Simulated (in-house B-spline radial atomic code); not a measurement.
Whole-atom quantities along the 54-electron series, configuration 1s2 2s2 2p6 3s2 3p6 3d10 4s2 4p6 4d10 4f5/2(6) 4f7/2(2). Breit and QED terms are first order and not part of the total energy; the density at the nucleus is averaged over the nuclear charge. Computed with a B-spline radial code for spherical atoms: Dirac-Hartree-Fock, jj configuration that fills j = l - 1/2 first, finite nuclei.

For ions that NIST doesn't list, the configuration is carried over from the isoelectronic series.

```csv
ion,Z,E/Z² (Eh),Σ<r²> (bohr²),n(0)/Z³ (bohr⁻³),Lamb diamagnetic shielding (ppm),repulsion over attraction,Breit energy (eV),vacuum polarisation (eV)
Hs54+,108,-3.5036,2.2114,16.319,17454.5,0.08102,1780.83,-604.1
Mt55+,109,-3.523,2.1511,17.204,17792,0.079872,1845.35,-644.69
Ds56+,110,?,?,?,?,?,?,?
Rg57+,111,?,?,?,?,?,?,?
Cn58+,112,-3.5834,1.9832,20.539,18869.9,0.076425,2052.68,-786.94
Fl60+,114,?,?,?,?,?,?,?
Mc61+,115,-3.6471,1.8329,24.744,20056.1,0.072986,2282.66,-964.54
Lv62+,116,-3.6692,1.7862,26.329,20478.5,0.071842,2364.88,-1032.89
Ts63+,117,-3.6918,1.7411,28.095,20917.1,0.070695,2450.23,-1107.06
Og64+,118,-3.7149,1.6976,30.002,21372.1,0.069547,2538.8,-1187.17
```

(1) Fill in the row of Ds56+.

(2) Fill in the row of Rg57+.

(3) Fill in the row of Fl60+.

(4) With what power of Z does the column «Σ<r²> (bohr²)» change over this range?

Results:

(1) E/Z² (Eh): -3.5428; Σ<r²> (bohr²): 2.093; n(0)/Z³ (bohr⁻³): 18.198; Lamb diamagnetic shielding (ppm): 18139.9; repulsion over attraction: 0.078723; Breit energy (eV): 1912.09; vacuum polarisation (eV): -688.5.

(2) E/Z² (Eh): -3.5629; Σ<r²> (bohr²): 2.0371; n(0)/Z³ (bohr⁻³): 19.354; Lamb diamagnetic shielding (ppm): 18499.7; repulsion over attraction: 0.077571; Breit energy (eV): 1981.23; vacuum polarisation (eV): -736.1.

(3) E/Z² (Eh): -3.6254; Σ<r²> (bohr²): 1.8812; n(0)/Z³ (bohr⁻³): 23.199; Lamb diamagnetic shielding (ppm): 19646.8; repulsion over attraction: 0.074134; Breit energy (eV): 2203.23; vacuum polarisation (eV): -900.61.

(4) A fit of the logarithm of its size against log Z from Z = 108 to 118 has slope -2.99. Unscreened non-relativistic hydrogenic orbitals would give -2.

Time and hardware: 10 timed runs behind this needed 0.49 to 1.1 s of wall time each (median 0.62 s), on one thread (processor not recorded).
